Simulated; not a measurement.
A set of 12 reactions (atomization), with CCSD(T)/CBS values in kJ/mol:

```json
{"reaction": "`N[SiH](Cl)[Si](N)(Cl)Cl` → 3 Cl• + 5 H• + 2 N• + 2 Si•", "ΔE": "4110.3"}
{"reaction": "`B[SiH2]F` → B• + F• + 4 H• + Si•", "ΔE": "2279.6"}
{"reaction": "`BC(C)=N` → B• + 2 C• + 6 H• + N•", "ΔE": "3790.2"}
{"reaction": "`[CH3][Al]1[SiH2]N[C]1=N` → Al• + 2 C• + 7 H• + 2 N• + Si•", "ΔE": "4667.4"}
{"reaction": "`[BH2][AlH][BH]O` → Al• + 2 B• + 5 H• + O•", "ΔE": "2876.3"}
{"reaction": "`O=C(Cl)C(=O)Cl` → 2 C• + 2 Cl• + 2 O•", "ΔE": "2528.7"}
{"reaction": "`[F][Al][O][SiH3]`• → Al• + F• + 3 H• + O• + Si•", "ΔE": "2459.7"}
{"reaction": "`[SiH2]C[SiH3]`• → C• + 7 H• + 2 Si•", "ΔE": "3108.1"}
{"reaction": "`F[SiH2][SnH3]` → F• + 5 H• + Si• + Sn•", "ΔE": "2247.6"}
{"reaction": "`[F][Sn][Cl]` → Cl• + F• + Sn•", "ΔE": "911.6"}
{"reaction": "`F[C]1(S)[NH][AlH]1` → Al• + C• + F• + 3 H• + N• + S•", "ΔE": "2575.8"}
{"reaction": "`C=CCC(C)C` → 6 C• + 12 H•", "ΔE": "7295.4"}
```

Computed with an electronic-structure code on PBE0-D4/def2-TZVP structures; ΔE is electronic, products minus reactants. CBS: MP2 limit from def2 TZ/QZ plus the TZ coupled-cluster correction, frozen cores. This one scheme is used for every species, atoms too. Functionals use def2-TZVPP. No spin–orbit coupling; open shells (•) take unrestricted orbitals. Spin–orbit coupling would lower the free atoms: a little for Al, B, C, Cl, F, O, S, Si; strongly for Sn. def2 core potentials past Kr. For Sn outer-core shells are correlated without core-valence functions, so the limit isn't a true one: a few kJ/mol of doubt a bond, and 10 to 20 or more in all where bonds break to atoms. Each species was taken in one conformer, which may not be the lowest.

(1) Give the mean, mean absolute and largest difference (level minus CCSD(T)/CBS, kJ/mol) for: PBE-D4, PBE0-D4, ωB97X-V, ωB97M-V, B2PLYP, PBE0, HF/def2-TZVPP, MP2/def2-TZVPP, SCS-MP2/def2-TZVPP, CCSD/def2-TZVPP, HF/def2-QZVPP, MP2/def2-QZVPP, HF/CBS(def2), MP2/CBS(def2). (Best estimate.)

The largest T1 diagnostic in the set is 0.018, for Al• (customary mark 0.045).

CCSD(T)/CBS is a level of theory with its own doubt, and the functionals carry their triple-zeta basis error, so these figures describe this set and don't rank the functionals.

Answers

(1) The calculation gave: 
| level | mean | mean absolute | largest |
| --- | --- | --- | --- |
| PBE-D4 | 62.1 | 78.3 | 215.6 |
| PBE0-D4 | -1.0 | 34.8 | -68.4 |
| ωB97X-V | 15.1 | 18.0 | 40.3 |
| ωB97M-V | 9.5 | 20.7 | 31.3 |
| B2PLYP | -38.0 | 38.0 | -84.2 |
| PBE0 | -17.9 | 35.1 | -80.4 |
| HF/def2-TZVPP | -899.0 | 899.0 | -1754.0 |
| MP2/def2-TZVPP | -37.1 | 49.8 | -86.0 |
| SCS-MP2/def2-TZVPP | -51.7 | 51.7 | -98.7 |
| CCSD/def2-TZVPP | -145.8 | 145.8 | -235.9 |
| HF/def2-QZVPP | -892.2 | 892.2 | -1748.9 |
| MP2/def2-QZVPP | 19.0 | 34.5 | 129.0 |
| HF/CBS(def2) | -891.2 | 891.2 | -1747.9 |
| MP2/CBS(def2) | 56.6 | 63.5 | 166.2 |

Wall times of runs on species here (3 to 18 atoms): PBE-D4/def2-TZVPP single point (12 runs), 1.1 to 4 s each on 2 to 4 threads, plus one NVIDIA H100 GPU for 2 of the runs; wB97X-V/def2-TZVPP single point (12 runs), 3.2 to 13 s each on 2 to 4 threads, plus one NVIDIA H100 GPU for 2 of the runs; B97M-V/def2-TZVPP single point (9 runs), 3.2 to 16 s each on 2 to 4 threads; MP2/def2-QZVPP single point (12 runs), 5.5 to 38 s each on 2 to 4 threads, plus one NVIDIA H100 GPU for 2 of the runs; PBE0-D4/def2-TZVP relaxation (12 runs), 6.5 to 83 s each on 2 to 4 threads, plus one NVIDIA H100 GPU for 2 of the runs; CCSD(T)/def2-TZVPP single point (12 runs), 7 s to 16 min each on 2 to 4 threads, plus one NVIDIA H100 GPU for 2 of the runs. They ran on various AMD EPYC, Arm Neoverse and Intel Xeon processors (where recorded). Some hosts and some GPUs were shared with other jobs. The program was a development build.
